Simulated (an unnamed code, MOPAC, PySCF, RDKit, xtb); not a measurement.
Noncovalent pair: GeH4 (SMILES [GeH4]) (first 5 atoms) with H4OSi (SMILES O[SiH3]); geometry from B3LYP-D3(BJ)/def2-TZVP, rigid monomers moved along the line of their centres of mass till Ge1···O6 is 3.73 Å.
(charge 0, multiplicity 1):
```xyz
11

Ge     0.393    -0.392     0.443
H     -0.903    -1.193     0.625
H      1.371    -0.700     1.584
H      0.084     1.110     0.401
H      1.044    -0.801    -0.893
O     -1.020     0.536     3.764
Si    -0.247     0.420     5.222
H     -1.922     0.864     3.743
H     -0.136     1.744     5.883
H      1.096    -0.109     4.920
H     -0.961    -0.498     6.143
```

```json
[
 {"level": "UFF", "interaction energy (kcal/mol)": "-0.92", "minus MP2/CBS(def2-SVPD, def2-TZVPPD) + ΔCCSD(T)/def2-SVPD": "0.33", "cost": "-"},
 {"level": "GFN-FF", "interaction energy (kcal/mol)": "-0.81", "minus MP2/CBS(def2-SVPD, def2-TZVPPD) + ΔCCSD(T)/def2-SVPD": "0.44", "cost": "-"},
 {"level": "AM1", "interaction energy (kcal/mol)": "0.12", "minus MP2/CBS(def2-SVPD, def2-TZVPPD) + ΔCCSD(T)/def2-SVPD": "1.38", "cost": "-"},
 {"level": "PM6", "interaction energy (kcal/mol)": "23.66", "minus MP2/CBS(def2-SVPD, def2-TZVPPD) + ΔCCSD(T)/def2-SVPD": "24.91", "cost": "-"},
 {"level": "PM7", "interaction energy (kcal/mol)": "-0.79", "minus MP2/CBS(def2-SVPD, def2-TZVPPD) + ΔCCSD(T)/def2-SVPD": "0.46", "cost": "-"},
 {"level": "GFN2-xTB", "interaction energy (kcal/mol)": "-2.42", "minus MP2/CBS(def2-SVPD, def2-TZVPPD) + ΔCCSD(T)/def2-SVPD": "-1.16", "cost": "-"},
 {"level": "HF/3-21G (no counterpoise)", "interaction energy (kcal/mol)": "-3.27", "minus MP2/CBS(def2-SVPD, def2-TZVPPD) + ΔCCSD(T)/def2-SVPD": "-2.01", "cost": "-"},
 {"level": "PBE-D3(BJ)/def2-TZVPPD", "interaction energy (kcal/mol)": "-1.41", "minus MP2/CBS(def2-SVPD, def2-TZVPPD) + ΔCCSD(T)/def2-SVPD": "-0.15", "cost": "×1"},
 {"level": "r2SCAN/def2-TZVPPD", "interaction energy (kcal/mol)": "-0.85", "minus MP2/CBS(def2-SVPD, def2-TZVPPD) + ΔCCSD(T)/def2-SVPD": "0.41", "cost": "×2"},
 {"level": "r2SCAN-D3(BJ)/def2-TZVPPD", "interaction energy (kcal/mol)": "-1.24", "minus MP2/CBS(def2-SVPD, def2-TZVPPD) + ΔCCSD(T)/def2-SVPD": "0.02", "cost": "×2"},
 {"level": "B3LYP/LANL2DZ (no counterpoise)", "interaction energy (kcal/mol)": "-0.82", "minus MP2/CBS(def2-SVPD, def2-TZVPPD) + ΔCCSD(T)/def2-SVPD": "0.43", "cost": "-"},
 {"level": "M06-2X/6-31G* (no counterpoise)", "interaction energy (kcal/mol)": "-1.91", "minus MP2/CBS(def2-SVPD, def2-TZVPPD) + ΔCCSD(T)/def2-SVPD": "-0.65", "cost": "-"},
 {"level": "wB97M-V/def2-TZVPPD", "interaction energy (kcal/mol)": "-1.26", "minus MP2/CBS(def2-SVPD, def2-TZVPPD) + ΔCCSD(T)/def2-SVPD": "-0.01", "cost": "×4"},
 {"level": "MP2/6-31G*", "interaction energy (kcal/mol)": "-0.54", "minus MP2/CBS(def2-SVPD, def2-TZVPPD) + ΔCCSD(T)/def2-SVPD": "0.71", "cost": "-"},
 {"level": "MP2/6-31G* (no counterpoise)", "interaction energy (kcal/mol)": "-1.74", "minus MP2/CBS(def2-SVPD, def2-TZVPPD) + ΔCCSD(T)/def2-SVPD": "-0.48", "cost": "-"},
 {"level": "MP2/def2-SVPD", "interaction energy (kcal/mol)": "-1.14", "minus MP2/CBS(def2-SVPD, def2-TZVPPD) + ΔCCSD(T)/def2-SVPD": "0.12", "cost": "-"},
 {"level": "MP2/CBS(def2-SVPD, def2-TZVPPD)", "interaction energy (kcal/mol)": "-1.19", "minus MP2/CBS(def2-SVPD, def2-TZVPPD) + ΔCCSD(T)/def2-SVPD": "0.07", "cost": "-"},
 {"level": "SCS-MP2/def2-SVPD", "interaction energy (kcal/mol)": "-0.96", "minus MP2/CBS(def2-SVPD, def2-TZVPPD) + ΔCCSD(T)/def2-SVPD": "0.30", "cost": "-"},
 {"level": "CCSD/def2-SVPD", "interaction energy (kcal/mol)": "-1.09", "minus MP2/CBS(def2-SVPD, def2-TZVPPD) + ΔCCSD(T)/def2-SVPD": "0.17", "cost": "-"},
 {"level": "MP2/CBS(def2-SVPD, def2-TZVPPD) + ΔCCSD(T)/def2-SVPD", "interaction energy (kcal/mol)": "-1.26", "minus MP2/CBS(def2-SVPD, def2-TZVPPD) + ΔCCSD(T)/def2-SVPD": "0.00", "cost": "×6"}
]
```

 The comparison column counts from a level with limits of its own.

The rows run from -3.27 (HF/3-21G (no counterpoise)) to 23.66 kcal/mol (PM6). The dispersion term adds -0.39 in r2SCAN-D3(BJ).

Counterpoise-corrected where a basis set is named; no monomer relaxation. Rows marked so take none. RDKit's UFF carries no charges.

Cores are frozen in the correlated methods. Filled d and f shells under p-block atoms count as core. CBS(a, b) extrapolates the correlation energy as X⁻³ and adds the Hartree–Fock energy of set b. Rows in 3-21G, 6-31G*, LANL2DZ carry no dispersion term and start afresh at each structure (6-31G* with six Cartesian d functions); the Pople sets are all-electron and without relativity. MP2/6-31G* freezes PySCF's default core, which leaves 3d correlated. LANL2DZ brings its own core potentials from Na on. The state reached by AM1, PM6, PM7 isn't checked; PM7 holds dispersion and hydrogen-bond terms.

Run with the unnamed code (Gaussian basis) for Hartree–Fock, density functionals and correlated methods; MOPAC for AM1, PM6, PM7 (differences of heats of formation); PySCF for 3-21G rows, 6-31G* rows, LANL2DZ rows, the dispersion terms; RDKit for the force fields; xtb for the GFN methods. Each number belongs to the level named beside it.

Costs are rough ratios of core time to PBE/def2-TZVPPD (about 10 s over the structures, on one shared machine); a dash marks a level with no comparable run of its own.

The unnamed code is a quantum-chemistry and plane-wave program.
